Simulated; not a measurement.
Two isomers of C2H8ClNSi: A = `CCN[SiH2]Cl`, B = `C[Si](C)(N)Cl`.

Calculated with an electronic-structure code (gas phase, PBE0-D4/def2-TZVP geometries, no zero-point term in ΔE). CCSD(T)/CBS is the MP2 limit (def2-TZVPP, def2-QZVPP) plus CCSD(T) − MP2 in def2-TZVPP, frozen cores. DFT in def2-TZVPP. B3LYP here is the variant with VWN-RPA as its local correlation; programs differ in this. Each species was taken in one conformer, which may not be the lowest.

(1) Which is lower in electronic energy at CCSD(T)/CBS, and by how much? (An estimate is asked.)

(2) Give E(B) − E(A) in kcal/mol with BLYP-D4, r2SCAN-D4, B3LYP-D4, B2PLYP, CCSD(T)/def2-TZVPP, PBE0-D4, PBE-D4. (Estimate.)

(3) Does the order hold for the free energy at 298.15 K (harmonic terms from PBE0-D4)? (Estimate.)

Largest T1 diagnostic: 0.010.

## Answers

(1) The calculation gave: B, by 31.6 kcal/mol.

(2) The program gave: BLYP-D4 -30.2, r2SCAN-D4 -33.1, B3LYP-D4 -30.7, B2PLYP -30.8, CCSD(T)/def2-TZVPP -30.8, PBE0-D4 -31.5, PBE-D4 -31.1. None reverses the order clearly.

(3) The calculation gave: Yes: G(B) − G(A) = -31.6 kcal/mol, for one conformer each.

In def2-TZVPP, CCSD(T) changes the Hartree–Fock value by −2.7 kcal/mol (the triples alone add −0.2 kcal/mol) and MP2 changes it by −4.2 kcal/mol. At CCSD(T), def2-SVP lies +8.2 kcal/mol from the extrapolated value and def2-TZVPP +0.8 kcal/mol.

Wall-clock times of runs on species here (13 atoms): BLYP-D4/def2-TZVPP single point (2 runs), 2.2 to 2.9 s each; r2SCAN-D4/def2-TZVPP single point (2 runs), 4.4 to 7 s each; MP2/def2-QZVPP single point (2 runs), 30 to 38 s each; CCSD(T)/def2-TZVPP single point (2 runs), 2.5 to 5.5 min each. They ran on 4 threads of Arm Neoverse V1 or Intel Xeon at 2.8 GHz. The hosts were shared, so the times are rough. The program was a development build.
